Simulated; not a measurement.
The numbers below are computed, except where a source is named.
Tm V, 65 electrons, occupied as [Kr] 4d10 4f11 5s2 5p4 6p2 (not the ground configuration). Level of theory: Dirac Kohn-Sham, PBEsol, spin-unpolarised, spherical densities, finite nucleus; open shells fill j = l - 1/2 first; Fermi nuclear charge, rms radius 5.2256 fm (a radial shooting solver on a logarithmic mesh with Libxc functionals).

Normalised radial functions P(r) = r R(r) (large component), r in bohr:

| r | 4f7/2 | 5d5/2 | 6p1/2 |
|---|---|---|---|
| 0.003239 | 0.0000 | 0.0001 | 0.0085 |
| 0.00374 | 0.0000 | 0.0001 | 0.0102 |
| 0.004354 | 0.0000 | 0.0002 | 0.0124 |
| 0.005069 | 0.0000 | 0.0003 | 0.0152 |
| 0.005854 | 0.0000 | 0.0004 | 0.0184 |
| 0.006815 | 0.0000 | 0.0007 | 0.0224 |
| 0.007934 | 0.0000 | 0.0010 | 0.0274 |
| 0.009163 | 0.0000 | 0.0015 | 0.0330 |
| 0.01067 | 0.0001 | 0.0023 | 0.0401 |
| 0.01242 | 0.0001 | 0.0035 | 0.0483 |
| 0.01434 | 0.0002 | 0.0052 | 0.0573 |
| 0.0167 | 0.0003 | 0.0077 | 0.0678 |
| 0.01944 | 0.0006 | 0.0114 | 0.0792 |
| 0.02245 | 0.0009 | 0.0163 | 0.0904 |
| 0.02613 | 0.0016 | 0.0235 | 0.1017 |
| 0.03042 | 0.0028 | 0.0336 | 0.1113 |
| 0.03513 | 0.0046 | 0.0463 | 0.1172 |
| 0.0409 | 0.0077 | 0.0641 | 0.1181 |
| 0.04761 | 0.0128 | 0.0868 | 0.1111 |
| 0.05499 | 0.0203 | 0.1133 | 0.0951 |
| 0.06402 | 0.0326 | 0.1461 | 0.0668 |
| 0.07452 | 0.0513 | 0.1823 | 0.0266 |
| 0.08607 | 0.0775 | 0.2169 | -0.0207 |
| 0.1002 | 0.1171 | 0.2489 | -0.0751 |
| 0.1166 | 0.1727 | 0.2691 | -0.1255 |
| 0.1347 | 0.2433 | 0.2695 | -0.1592 |
| 0.1568 | 0.3393 | 0.2417 | -0.1681 |
| 0.1826 | 0.4579 | 0.1787 | -0.1405 |
| 0.2108 | 0.5887 | 0.0854 | -0.0784 |
| 0.2455 | 0.7393 | -0.0418 | 0.0170 |
| 0.2858 | 0.8912 | -0.1819 | 0.1230 |
| 0.33 | 1.0221 | -0.3034 | 0.2066 |
| 0.3842 | 1.1299 | -0.3912 | 0.2474 |
| 0.4473 | 1.1912 | -0.4115 | 0.2185 |
| 0.5165 | 1.1984 | -0.3541 | 0.1237 |
| 0.6013 | 1.1524 | -0.2133 | -0.0287 |
| 0.7 | 1.0588 | -0.0072 | -0.1977 |
| 0.8085 | 0.9378 | 0.2215 | -0.3305 |
| 0.9412 | 0.7898 | 0.4633 | -0.4000 |
| 1.096 | 0.6344 | 0.6695 | -0.3680 |
| 1.265 | 0.4911 | 0.8030 | -0.2380 |
| 1.473 | 0.3533 | 0.8592 | -0.0160 |
| 1.715 | 0.2367 | 0.8250 | 0.2472 |
| 1.981 | 0.1503 | 0.7239 | 0.4800 |
| 2.306 | 0.0852 | 0.5740 | 0.6556 |
| 2.684 | 0.0435 | 0.4106 | 0.7213 |
| 3.1 | 0.0205 | 0.2674 | 0.6716 |
| 3.609 | 0.0079 | 0.1476 | 0.5278 |
| 4.201 | 0.0025 | 0.0690 | 0.3494 |
| 4.852 | 0.0007 | 0.0283 | 0.2011 |
| 5.648 | 0.0001 | 0.0090 | 0.0928 |
| 6.576 | 0.0000 | 0.0022 | 0.0343 |
| 7.594 | 0.0000 | 0.0005 | 0.0106 |
| 8.841 | 0.0000 | 0.0001 | 0.0023 |

4f7/2: eigenvalue -70.211 eV, 0 radial nodes, <r> = 0.703 bohr, 90 % of the charge inside 1.17 bohr. 5d5/2 (empty): eigenvalue -46.754 eV, 2 radial nodes at r = 0.234, 0.703 bohr, <r> = 1.74 bohr, 90 % of the charge inside 2.57 bohr. 6p1/2: eigenvalue -32.596 eV, 4 radial nodes at r = 0.0810, 0.239, 0.586, 1.49 bohr, <r> = 2.84 bohr, 90 % of the charge inside 3.99 bohr.

Cost: the calculation behind this took 0.17 s on one thread (processor not recorded).
